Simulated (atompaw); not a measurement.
## carbon: PAW (atompaw) pseudisation with PBEsol, non-relativistic reference atom.

carbon (C), PAW, made with atompaw 4.2.0.5 (PBEsol, non-relativistic). Core [He], reference 2s2 2p2. Waves: 2s (bound); 2s channel at -0.6 Ry; 2p (bound); 2p channel at 0.9 Ry; 3d channel at 0.35 Ry; 3d channel at 2.1 Ry. Local part: bessel scheme, radius 2.20 bohr. Core correction: smooth core density matched at 1.65 bohr. Augmentation charge: sinc compensation charge, radius 2.55 bohr; PAW radius 2.55 bohr; waves and projectors: bloechl.

All-electron outer shells of the reference configuration (PBEsol, non-relativistic, ld1.x):

```json
{"shell": "2s", "level (eV)": "-13.64", "outermost node (bohr)": "0.38", "outermost maximum (bohr)": "1.22"}
{"shell": "2p", "level (eV)": "-5.24", "outermost node (bohr)": "–", "outermost maximum (bohr)": "1.20"}
```

Q: Does the generator finish with these settings?

A: Yes, a potential is produced.

Q: Estimate the cutoffs (Ry, on a coarse ladder) from which the occupation-weighted sum of valence levels, in a spherical-Bessel basis at the reference potential, stays within 10 and 1 mRy of its value at 400 Ry.

A: 15 Ry and 18 Ry.

Q: Does the potential have ghost states?

A: No extra level below or beside the all-electron valence levels (s, p, d, f tested).

Q: Is the overlap operator S = 1 + Σ q|β⟩⟨β| positive definite (Bessel basis up to 400 Ry)?

A: Yes: its lowest eigenvalue is 0.08 (d channel).

Q: Which valence shell sets the plane-wave cutoff?

A: 2p: its level needs 18 Ry to come within 1 mRy, against 10 Ry for 2s.

The atompaw run behind this took 0.56 s on one thread (processor not recorded).
